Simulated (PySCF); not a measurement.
Ranking problems on computed properties.

Each SMILES stands for a single optimised conformer of the isolated species, non-relativistic unless stated; the electronic structure was computed with PySCF and density fitting.

Dipoles, sizes and rotational constants follow the conformer. The torsions of the flexible species, by atom-mapped SMILES:
- `[CH3:1][S:2][CH2:3][P:4]([CH3:5])[CH:6]([CH3:7])[CH3:8]`: C1–S2–C3–P4 -172°, S2–C3–P4–C5 -68°, C3–P4–C6–C7 -73°
- `[CH3:1][C:2](=[S:3])[S:4][Si@@H:5]([Cl:6])[CH:7]([CH3:8])[CH3:9]`: C1–C2–S4–Si5 -178°, C2–S4–Si5–Cl6 70°, S4–Si5–C7–C8 178°
- `[CH3:1]/[CH:2]=[C:3](\[CH3:4])[CH2:5][OH:6]`: C2–C3–C5–O6 120°, H–O6–C5–C3 -57°
- `[OH:1][c:2]1[cH:3][cH:4][cH:5][c:6]([OH:7])[cH:8]1`: H–O1–C2–C3 0°, H–O7–C6–C5 0°
- `[CH3:1][C:2]([CH3:3])([CH2:4][SH:5])[SiH2:6][SiH2:7][F:8]`: C1–C2–C4–S5 59°, C1–C2–Si6–Si7 56°, C2–Si6–Si7–F8 60°, H–S5–C4–C2 75°
- `[CH3:1][CH2:2][C:3](=[O:4])[CH2:5][CH3:6]`: C1–C2–C3–O4 12°, C2–C3–C5–C6 -167°
- `[CH2:1]=[C:2]([C:3]#[C:4][CH3:5])[O:6][CH:7]=[O:8]`: C1–C2–O6–C7 -26°, C2–O6–C7–O8 -1°
- `[CH3:1][C:2](=[O:3])[c:4]1[cH:5][cH:6][o:7][cH:8]1`: C1–C2–C4–C5 0°
- `[O:1]=[C:2]=[P:3][CH:4]1[CH2:5][CH2:6]1`: C2–P3–C4–C5 94°
- `[F:1][C:2]([F:3])([F:4])[c:5]1[n:6][n:7][s:8][c:9]1[CH:10]1[CH2:11][CH2:12]1`: F1–C2–C5–N6 -122°, S8–C9–C10–C11 -34°
- `[CH3:1][C@@H:2]([CH2:3][SH:4])[Si@@H:5]([F:6])[CH2:7][SiH3:8]`: C1–C2–C3–S4 -63°, C1–C2–Si5–F6 180°, C2–Si5–C7–Si8 179°, H–S4–C3–C2 -61°
- `[CH3:1][CH:2]([CH3:3])[CH2:4][C@H:5]([CH3:6])[C:7](=[O:8])[Cl:9]`: C1–C2–C4–C5 -173°, C2–C4–C5–C6 178°, C4–C5–C7–O8 -123°

Question: Rank by HOMO–LUMO gap, lowest first (PBE0/pcSseg-1 at GFN2-xTB geometries).
A. `CSCP(C)C(C)C`
B. `Oc1cccc(O)c1`
C. `CC(=S)S[Si@@H](Cl)C(C)C`
D. `C(=C/C)(/C)CO`
E. `C(C)([SiH2][SiH2]F)(C)CS`

Answer: C (4.47 eV), E (6.06 eV), B (6.38 eV), A (7.15 eV), D (7.48 eV).

Give the two extremes of that set in kcal/mol.

`CC(=S)S[Si@@H](Cl)C(C)C`: 103 kcal/mol; `C/C=C(\C)CO`: 172 kcal/mol.

Question: Rank by static isotropic polarisability, highest first (B3LYP/def2-SVPD at GFN2-xTB geometries).
A. `CCC(=O)CC`
B. `C(c1ccoc1)(=O)C`
C. `Cc1ocpc1`
D. `C=C(C#CC)OC=O`

Answer: D (83.4 au), B (74.3 au), C (72.6 au), A (64.5 au).

Give the two extremes of that set as polarisability volumes in Å³.

`CCC(=O)CC`: 9.56 Å³; `C=C(C#CC)OC=O`: 12.35 Å³.

Question: Rank by lowest triplet excitation (Tamm–Dancoff), highest first (TDA B3LYP/def2-SVPD at GFN2-xTB geometries).
A. `CCC(=O)CC`
B. `O=C=PC1CC1`
C. `Cc1cpco1`
D. `C=C(C#CC)OC=O`

Answer: A (3.97 eV), D (3.43 eV), C (3.24 eV), B (2.45 eV).

By how much do the two ends of that ranking differ?

By 1.52 eV, between `CCC(=O)CC` and `O=C=PC1CC1`.

Question: Rank by HOMO energy, highest first (PBE0/pcSseg-1 at GFN2-xTB geometries).
A. `Oc1cccc(O)c1`
B. `C/C(CO)=C\C`
C. `CSCP(C)C(C)C`
D. `CC(C)(CS)[SiH2][SiH2]F`

Answer: C (-6.32 eV), A (-6.44 eV), D (-6.88 eV), B (-6.99 eV).

Give the two extremes of that set in hartree.

`C/C=C(\C)CO`: -0.257 Eh; `CSCP(C)C(C)C`: -0.232 Eh.

Question: Rank by dipole moment, lowest first (PBE0/pcSseg-1 at GFN2-xTB geometries).
A. `[Si@H]([C@H](CS)C)(F)C[SiH3]`
B. `FC(F)(F)c1nnsc1C1CC1`
C. `Oc1cccc(O)c1`
D. `CC(C)C[C@H](C)C(=O)Cl`
E. `C/C=C(\C)CO`
F. `CC(C)(CS)[SiH2][SiH2]F`

Answer: A (1.60 D), E (1.78 D), C (2.35 D), F (2.73 D), D (3.01 D), B (5.09 D).

Question: Rank by lowest singlet excitation, highest first (TDDFT B3LYP/def2-SVPD at GFN2-xTB geometries).
A. `CC(=O)c1ccoc1`
B. `O=C=PC1CC1`
C. `CCC(CC)=O`
D. `Cc1cpco1`

Answer: D (5.23 eV), C (4.52 eV), A (3.97 eV), B (2.80 eV).

By how much do the two ends of that ranking differ?

By 2.43 eV, between `Cc1cpco1` and `O=C=PC1CC1`.

Wall times: TDDFT B3LYP/def2-SVPD (5 runs, 11 to 16 atoms), 19 to 56 s each; PBE0/pcSseg-1 NMR shielding (8 runs, 14 to 23 atoms), 16 s to 2.6 min each. They ran on one thread of various Arm Neoverse and Intel Xeon processors (where recorded). The times give a sense of scale, and aren't a controlled comparison. Some hosts were shared with other jobs.
